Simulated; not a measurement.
Ir, 77 electrons, occupied as [Xe] 4f14 5d7 6s1 7s1 (not the ground configuration).

Calculated with a radial shooting solver on a logarithmic mesh with Libxc functionals: Dirac Kohn-Sham, LDA (Slater exchange, Perdew-Wang correlation), spin-unpolarised, spherical densities, finite nucleus; open shells fill j = l - 1/2 first; Fermi nuclear charge, rms radius 5.4032 fm.

Energy parts (eV):
part                       energy
total                  -485566.47
kinetic                 552865.54
electron-nucleus      -1218279.84
Hartree                 189059.60
exchange-correlation     -9211.77

Orbitals (lengths in bohr, moments of r in powers of bohr; <r^-3> diverges for s and p1/2; r(90%) holds 90 % of the orbital's charge):
orbital  occ.  eigenvalue (eV)       <r^4>      <r>  <r^-3>  r(90%)  small-component weight
1s1/2       2        -75925.32   4.825e-07  0.01745       -  0.0319                8.49e-02
2s1/2       2        -13277.87  0.00007101  0.07301       -   0.114                1.94e-02
2p1/2       2        -12727.35  0.00004237  0.06019       -   0.100                1.95e-02
2p3/2       4        -11101.64  0.00006398  0.06850   18740   0.111                1.74e-02
3s1/2       2        -3108.239    0.002601   0.1901       -   0.280                6.43e-03
3p1/2       2        -2860.084    0.002275   0.1802       -   0.271                6.38e-03
3p3/2       4        -2504.217    0.003085   0.1955    4307   0.293                5.79e-03
3d3/2       4        -2086.791    0.002063   0.1705   749.9   0.265                5.68e-03
3d5/2       6        -2009.815    0.002263   0.1752   628.4   0.272                5.51e-03
4s1/2       2        -665.7018     0.05960   0.4235       -   0.608                2.16e-03
4p1/2       2        -560.8590     0.06412   0.4268       -   0.621                2.07e-03
4p3/2       4        -476.4427     0.08673   0.4608    1023   0.669                1.84e-03
4d3/2       4        -303.8499      0.1066   0.4721   158.2   0.707                1.64e-03
4d5/2       6        -288.1770      0.1171   0.4835   129.6   0.723                1.58e-03
5s1/2       2        -102.3553       1.691   0.9784       -    1.40                5.23e-04
5p1/2       2         -69.2837       2.496    1.064       -    1.55                4.42e-04
4f5/2       6         -68.4041      0.2575   0.5315   25.76   0.863                1.19e-03
4f7/2       8         -65.2810      0.2742   0.5392   24.50   0.876                1.17e-03
5p3/2       4         -55.5758       3.623    1.165   162.8    1.70                3.74e-04
5d3/2       4         -12.4724       19.45    1.643   13.25    2.56                1.92e-04
5d5/2       3         -11.2085       23.28    1.711   10.40    2.68                1.78e-04
6s1/2       1         -10.2010       112.1    2.727       -    4.01                6.83e-05
7s1/2       1          -1.5523        7910    8.119       -    11.7                7.52e-06

The highest occupied level is 7s1/2 at -1.552 eV. Summed over all electrons, <r^2> = 126.3 bohr^2, which gives a Langevin (diamagnetic) susceptibility term of -100 x 10^-6 cm^3/mol. The density falls to 0.001 e/bohr^3 at r = 4.17 bohr.

Cost: the run behind this needed 0.23 s of wall time on one thread (processor not recorded).
